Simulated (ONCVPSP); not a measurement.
**tellurium: ONCV pseudisation with LDA (Perdew-Wang 92), scalar-relativistic reference atom.**

ONCVPSP 4.0.1 was run on this input:

```
# ATOM AND REFERENCE CONFIGURATION
# atsym  z   nc   nv     iexc    psfile
  Te 52.00    9    2  -001012      upf
#
#   n    l    f
    1    0    2.00
    2    0    2.00
    2    1    6.00
    3    0    2.00
    3    1    6.00
    3    2   10.00
    4    0    2.00
    4    1    6.00
    4    2   10.00
    5    0    2.00
    5    1    4.00
#
# PSEUDOPOTENTIAL AND OPTIMIZATION
# lmax
    1
#
#   l,   rc,      ep,       ncon, nbas, qcut
    0    1.45    0.00    4    8    5.10
    1    2.25    0.00    4    8    3.20
#
# LOCAL POTENTIAL
# lloc, lpopt,  rc(5),   dvloc0
    4    5    1.45    4.00
#
# VANDERBILT-KLEINMAN-BYLANDER PROJECTORs
# l, nproj, debl
    0    3    2.40
    1    2    1.70
#
# MODEL CORE CHARGE
# icmod, fcfact, rcfact
    3    5.50    1.25
#
# LOG DERIVATIVE ANALYSIS
# epsh1, epsh2, depsh
   -2.00    5.00    0.02
#
# OUTPUT GRID
# rlmax, drl
    6.00    0.01
#
# TEST CONFIGURATIONS
# ncnf
    4
# nvcnf
#   n    l    f
    2
    5    0    2.00
    5    1    3.00
#
    2
    5    0    2.00
    5    1    2.00
#
    2
    5    0    2.00
    5    1    1.00
#
    2
    5    0    1.00
    5    1    5.00
#
```

Command:

```bash
oncvpsp.x < Te.dat > Te.out
```

The program printed (shortened: citation, most of the input echo, consistency checks and plot data are left out):

```
ONCVPSP  (Optimized Norm-Conservinng Vanderbilt PSeudopotential)
scalar-relativistic version 4.0.1

#   n    l    f        energy (Ha)
    1    0    2.00    -1.1610376E+03
    2    0    2.00    -1.7808037E+02
    2    1    6.00    -1.5995325E+02
    3    0    2.00    -3.5419676E+01
    3    1    6.00    -2.9526763E+01
    3    2   10.00    -2.0590506E+01
    4    0    2.00    -6.0267154E+00
    4    1    6.00    -4.1966587E+00
    4    2   10.00    -1.5324685E+00
    5    0    2.00    -5.6438189E-01
    5    1    4.00    -2.2457914E-01

Reference configufation results
  iterations    25
  all-electron total energy (Ha)   -6.78884863D+03

Begin loop to  construct optimized pseudo wave functions
and semi-local pseudopoentials for all angular momenta

   Wellstate for l =  0  n =  6
     eigenvalue =   1.8356
     asymptotic potential =   2.3356
     half-point radius =  2.5203

   Wellstate for l =  0  n =  7
     eigenvalue =   4.2356
     asymptotic potential =   4.7356
     half-point radius =  2.7716

Calculating optimized projector #   1

 for l=   0

    Fraction of norm inside rc  0.173789
    Optimizing pswf for qcut=   5.09 a_B^-1,  ecut=  12.95 Ha

optimize: ERROR ps0norm > uunorm, code will stop
```

The run stopped because the continuity conditions at rc already need more norm inside rc than the all-electron wave has, so norm conservation cannot be met.

The run took about 0.27 s on one core of a shared server CPU.
